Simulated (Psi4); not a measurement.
C2HCl3, charge +1, doublet, at a GFN2-xTB geometry (a state made from the parent by changing its charge; the spin is typed, not shown lowest).

Psi4 was given this input:
```
memory 2 GB

molecule mol {
1 2
Cl    2.151489    0.629981   -0.025586
C     0.988451   -0.545087   -0.034370
C    -0.374107   -0.272925    0.000021
Cl   -0.971120    1.301742    0.054531
Cl   -1.474931   -1.550040   -0.012761
H     1.321486   -1.580552   -0.069034
}

set {
  basis sto-3g
  reference uks
}

energy('pbe0')
print_variables()
```

### Question
What does this run give for the number of basis functions, <S^2>, nuclear repulsion energy, total energy?

### Answer

```json
{
  "number_of_basis_functions": "38",
  "<S^2>": "0.751",
  "nuclear_repulsion_energy": "321.5147 Eh",
  "total_energy": "-1440.5894 Eh"
}
```

These values belong to the state on which the SCF converged, which isn't shown to be the lowest.
